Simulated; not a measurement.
Program: an electronic-structure code. Geometries: PBE0-D4/def2-TZVP. ΔE: electronic, gas phase. CCSD(T)/CBS adds triple-zeta CCSD(T) − MP2 to the extrapolated MP2 energy (def2 sets, frozen cores). DFT in def2-TZVPP. Each species was taken in one conformer, which may not be the lowest.

`BCC(B)C` + `CC=N` → `BN=CC` + `BC(C)C`  (ligand exchange at a B–C bond)

(1) Is it downhill or uphill in electronic energy at CCSD(T)/CBS, and by how much? (An estimate is asked.)

(2) What do these levels give: r2SCAN-D4, PBE, PBE0, MP2/def2-TZVPP, CCSD/def2-TZVPP, HF/CBS(def2)? (Estimate.)

Largest T1 diagnostic among the species: 0.015.

Results:

(1) Computed: Downhill: ΔE = -97.6 kJ/mol.

(2) The program gave: r2SCAN-D4 -103.4, PBE -103.3, PBE0 -100.5, MP2/def2-TZVPP -88.3, CCSD/def2-TZVPP -105.7, HF/CBS(def2) -146.7 kJ/mol.

The D4 term adds +6.7 kJ/mol with B3LYP and +3.3 kJ/mol with PBE0; it sums over pairs of atoms, weighted by their polarisabilities, and B3LYP, whose exchange is more repulsive, gets the larger term. In def2-TZVPP, CCSD(T) changes the Hartree–Fock value by +49.0 kJ/mol (the triples alone add +7.4 kJ/mol) and MP2 changes it by +58.9 kJ/mol.

B3LYP here is the variant with VWN-RPA as its local correlation; programs differ in this.

Wall-clock times of runs on species here (8 to 15 atoms): PBE0-D4/def2-TZVPP single point (4 runs), 1.1 to 6 s each; CCSD(T)/def2-TZVPP single point (4 runs), 12 s to 6.8 min each. They ran on 2 to 4 threads of Arm Neoverse V2 or Intel Xeon Platinum 8488C (where recorded). Some hosts were shared, so the times are rough. The program was a development build.
